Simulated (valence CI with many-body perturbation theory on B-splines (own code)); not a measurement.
## E1 line list for Pa⁵⁹⁺

Computed by configuration interaction combined with many-body perturbation theory (CI+MBPT): four valence electrons over a frozen Dirac-Fock core [Ar] 3d10, radial functions for each j: 11 s, 11 p, 10 d, 8 f, 5 g, 2 h, with the one-electron correlation potential Σ1 (screened to all orders), the two-electron term Σ2, the three-electron term Σ3, Breit, model QED; selected single and double excitations, second order for the rest, scaled by the run's own slope (own B-spline code, finite nucleus).

No measured spectrum was set against this ion. As an estimate, large intervals hold to a few tenths of a per cent, small ones and those within an open d or f shell to about a per cent. Among the levels kept, up to 430 cm⁻¹ of a level comes from second order outside the variational space, and about a tenth of that is noise between levels of different J, which matters for small intervals.

Lines 201 to 250 of 572 in falling wavelength, among levels below 96.936 Ry, chosen from the strongest by gf and those to the six lowest levels. Wavelengths and rates use the calculated energies. Electric multipoles are in the length gauge, E1 and E2 with the static RPA response of the core. Weak lines are less certain than strong ones. Lines between different terms over intervals too small for the method are left out, as are lines whose strength nearly cancels. The highest levels of a list are the least certain.

Levels are named by their leading jj configuration (3d3/2^4 stands for four electrons in 3d with j = 3/2), which in mixed levels can hold well under half, so a name can repeat and another be missing. Letters in brackets count levels of one name in rising energy.

```
λ vac (Å)                           Upper                           Lower   A (s⁻¹)  log gf  Branch %
    43.40      (4s 4p1/2 4d5/2^2) J=4 [a]  (4s 4p1/2 4p3/2 4d5/2) J=3 [a]  6.80e+11    0.24      29.4
    43.34      (4s 4p3/2^2 4d5/2) J=3 [b]                (4s 4p3/2^3) J=2  8.53e+10   -0.77       2.1
    43.34  (4s 4p1/2 4d3/2 4d5/2) J=2 [a]  (4s 4p1/2 4p3/2 4d3/2) J=2 [a]  3.46e+11   -0.31      35.1
    43.33              (4s^2 4d5/2^2) J=0          (4s^2 4p3/2 4d5/2) J=1  1.66e+12   -0.33      97.5
    43.30      (4s 4p1/2 4d5/2^2) J=4 [b]  (4s 4p1/2 4p3/2 4d5/2) J=4 [c]  3.00e+11   -0.12      14.6
    43.27  (4s 4p1/2 4p3/2 4d5/2) J=2 [c]      (4s 4p1/2 4p3/2^2) J=2 [b]  1.54e+11   -0.67       4.7
    43.26  (4s 4p1/2 4p3/2 4d5/2) J=1 [c]      (4s 4p1/2 4p3/2^2) J=1 [a]  7.44e+11   -0.20      33.7
    43.23  (4s 4p1/2 4d3/2 4d5/2) J=2 [a]  (4s 4p1/2 4p3/2 4d3/2) J=1 [a]  2.69e+11   -0.42      27.3
    43.23          (4s^2 4p1/2 4f5/2) J=2          (4s^2 4p1/2 4d3/2) J=1  3.44e+11   -0.32      65.8
    43.22  (4s 4p1/2 4p3/2 4d5/2) J=4 [b]          (4s 4p1/2 4p3/2^2) J=3  4.57e+11    0.06      51.9
    43.16          (4s^2 4d3/2 4d5/2) J=1          (4s^2 4p3/2 4d3/2) J=1  4.17e+11   -0.46       6.4
    43.16          (4s^2 4d3/2 4d5/2) J=1          (4s^2 4p3/2 4d3/2) J=0  3.68e+11   -0.51       5.6
    43.16  (4s 4p1/2 4p3/2 4f5/2) J=2 [c]  (4s 4p1/2 4p3/2 4d3/2) J=1 [d]  1.48e+11   -0.69       4.1
    43.12      (4s 4p1/2 4d5/2^2) J=3 [a]  (4s 4p1/2 4p3/2 4d5/2) J=2 [b]  1.41e+11   -0.56       7.5
    43.11          (4s^2 4p1/2 4d5/2) J=2          (4s^2 4p1/2 4p3/2) J=1  7.49e+11    0.02      87.8
    43.11  (4s 4p1/2 4p3/2 4d5/2) J=2 [b]          (4s 4p1/2 4p3/2^2) J=3  1.77e+11   -0.61      13.8
    43.07          (4s^2 4p3/2 4d5/2) J=1              (4s^2 4p3/2^2) J=0  8.59e+11   -0.14      82.9
    43.07  (4s 4p1/2 4d3/2 4d5/2) J=3 [d]  (4s 4p1/2 4p3/2 4d3/2) J=2 [c]  1.24e+11   -0.62       2.5
    43.02  (4s 4p1/2 4p3/2 4d5/2) J=3 [d]      (4s 4p1/2 4p3/2^2) J=2 [b]  1.15e+12    0.35      32.0
    43.00  (4s 4p1/2 4p3/2 4d5/2) J=2 [c]      (4s 4p1/2 4p3/2^2) J=1 [a]  4.69e+11   -0.19      14.4
    43.00      (4s 4p1/2 4d5/2^2) J=3 [a]  (4s 4p1/2 4p3/2 4d5/2) J=4 [b]  9.39e+10   -0.74       5.0
    42.99  (4s 4p1/2 4d3/2 4d5/2) J=2 [d]  (4s 4p1/2 4p3/2 4d3/2) J=1 [c]  1.64e+11   -0.64       3.4
    42.97       (4p1/2^2 4p3/2 4d5/2) J=3           (4p1/2^2 4p3/2^2) J=2  1.14e+12    0.35      42.9
    42.92  (4s 4p1/2 4p3/2 4d5/2) J=2 [d]      (4s 4p1/2 4p3/2^2) J=1 [b]  9.54e+11    0.12      21.0
    42.90  (4s 4p1/2 4p3/2 4f5/2) J=1 [c]  (4s 4p1/2 4p3/2 4d3/2) J=0 [b]  3.68e+11   -0.52      11.3
    42.88  (4s 4p1/2 4p3/2 4d5/2) J=1 [b]          (4s 4p1/2 4p3/2^2) J=0  4.88e+11   -0.39      25.8
    42.87      (4s 4p1/2 4d5/2^2) J=2 [a]  (4s 4p1/2 4p3/2 4d5/2) J=3 [a]  1.23e+11   -0.77       6.6
    42.85  (4s 4p1/2 4d3/2 4d5/2) J=1 [a]  (4s 4p1/2 4p3/2 4d3/2) J=1 [a]  4.17e+11   -0.46      41.7
    42.82  (4s 4p1/2 4d3/2 4d5/2) J=1 [a]  (4s 4p1/2 4p3/2 4d3/2) J=0 [a]  3.63e+11   -0.52      36.3
    42.75  (4s 4p1/2 4p3/2 4d5/2) J=3 [a]      (4s 4p1/2 4p3/2^2) J=2 [a]  6.77e+11    0.11      62.2
    42.73  (4s 4p1/2 4p3/2 4f5/2) J=2 [d]  (4s 4p1/2 4p3/2 4d3/2) J=1 [d]  3.04e+11   -0.38       9.8
    42.67          (4s 4p3/2^2 4d5/2) J=2                (4s 4p3/2^3) J=2  8.88e+11    0.08      34.3
    42.63  (4s 4p1/2 4p3/2 4d5/2) J=2 [d]      (4s 4p1/2 4p3/2^2) J=2 [b]  1.79e+11   -0.61       3.9
    42.53  (4s 4p1/2 4d3/2 4d5/2) J=2 [d]  (4s 4p1/2 4p3/2 4d3/2) J=1 [b]  2.35e+11   -0.50       4.9
    42.52      (4s 4p1/2 4d5/2^2) J=3 [a]  (4s 4p1/2 4p3/2 4d5/2) J=3 [b]  3.27e+11   -0.21      17.3
    42.52      (4s 4p1/2 4d5/2^2) J=3 [b]  (4s 4p1/2 4p3/2 4d5/2) J=3 [c]  2.05e+11   -0.41       8.0
    42.50  (4s 4p1/2 4p3/2 4f7/2) J=4 [a]  (4s 4p1/2 4p3/2 4d3/2) J=3 [b]  2.95e+11   -0.14      19.7
    42.43  (4s 4p1/2 4p3/2 4f5/2) J=3 [b]  (4s 4p1/2 4p3/2 4d3/2) J=2 [c]  4.44e+11   -0.08      15.9
    42.37  (4s 4p1/2 4p3/2 4d5/2) J=2 [d]      (4s 4p1/2 4p3/2^2) J=1 [a]  3.41e+11   -0.34       7.5
    42.32          (4s 4p1/2 4d5/2^2) J=0  (4s 4p1/2 4p3/2 4d5/2) J=1 [a]  6.12e+11   -0.78      39.8
    42.31          (4s^2 4p3/2 4f5/2) J=3          (4s^2 4p3/2 4d3/2) J=2  8.46e+11    0.20      33.3
    42.29      (4s 4p1/2 4d5/2^2) J=2 [b]  (4s 4p1/2 4p3/2 4d5/2) J=2 [b]  3.55e+11   -0.32      20.1
    42.27  (4s 4p1/2 4p3/2 4f5/2) J=1 [b]  (4s 4p1/2 4p3/2 4d3/2) J=2 [c]  2.30e+11   -0.73      13.1
    42.26  (4s 4p1/2 4p3/2 4f5/2) J=3 [d]  (4s 4p1/2 4p3/2 4d3/2) J=2 [d]  5.64e+11    0.02      14.3
    42.18          (4s^2 4p3/2 4f5/2) J=2          (4s^2 4p3/2 4d3/2) J=1  6.17e+11   -0.08      35.9
    42.13  (4s 4p1/2 4p3/2 4f5/2) J=3 [b]  (4s 4p1/2 4p3/2 4d3/2) J=3 [b]  1.04e+11   -0.71       3.7
    41.98  (4s 4p1/2 4p3/2 4d5/2) J=4 [c]          (4s 4p1/2 4p3/2^2) J=3  7.40e+11    0.25      28.6
    41.95          (4s^2 4p3/2 4f5/2) J=1          (4s^2 4p3/2 4d3/2) J=0  2.66e+11   -0.68      44.8
    41.94          (4s^2 4p3/2 4d5/2) J=3              (4s^2 4p3/2^2) J=2  1.60e+12    0.47      98.9
    41.92  (4s 4p1/2 4p3/2 4f5/2) J=2 [b]  (4s 4p1/2 4p3/2 4d3/2) J=2 [c]  3.37e+11   -0.35       9.1
```

A run of the calculation behind this took 2.2 min of wall time on one thread of Arm Neoverse V2. The host was shared, so the time is rough.
